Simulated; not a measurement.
Reactions of C4H4O2 (`C#CCOC=O`).

Computed with an electronic-structure code on PBE0-D4/def2-TZVP structures; ΔE is electronic, products minus reactants. CCSD(T)/CBS is the MP2 limit (def2-TZVPP, def2-QZVPP) plus CCSD(T) − MP2 in def2-TZVPP, frozen cores. This one scheme is used for every species. Elements past krypton have def2 core potentials. For Se, Sn outer-core shells are correlated without core-valence functions, which leaves a few kJ/mol of doubt a bond. Scalar relativity is left out up to krypton. One conformer a species, not always the lowest.

Q: Order these by ΔE at CCSD(T)/CBS, lowest first. (Best estimate.)
A. `C#CCOC=O` + H₂Se → `C#CC[SeH]` + `O=CO`
B. `C#CCOC=O` + `F[CH2][SnH3]` → `C#C[CH](F)[SnH3]` + `COC=O`
C. `C#CCOC=O` + H₂ → `COC=O` + `C#C`
D. `C#CCOC=O` + `CC(C)(C)O` → `CC(C)(C)OC=O` + `C#CCO`
E. `C#CCOC=O` + H₂O → `O=COCO` + `C#C`

A: C (-0.52 eV), A (-0.40 eV), B (-0.14 eV), D (0.00 eV), E (+0.24 eV).

Largest T1 diagnostic: 0.016, for `O=CO`.

Wall-clock times of runs on species here: PBE0-D4/def2-TZVP vibrational analysis (10 runs), 0.15 s to 4.2 min each. They ran on 2 to 4 threads of various AMD EPYC, Arm Neoverse and Intel Xeon processors (where recorded). Some shared hosts; development build.
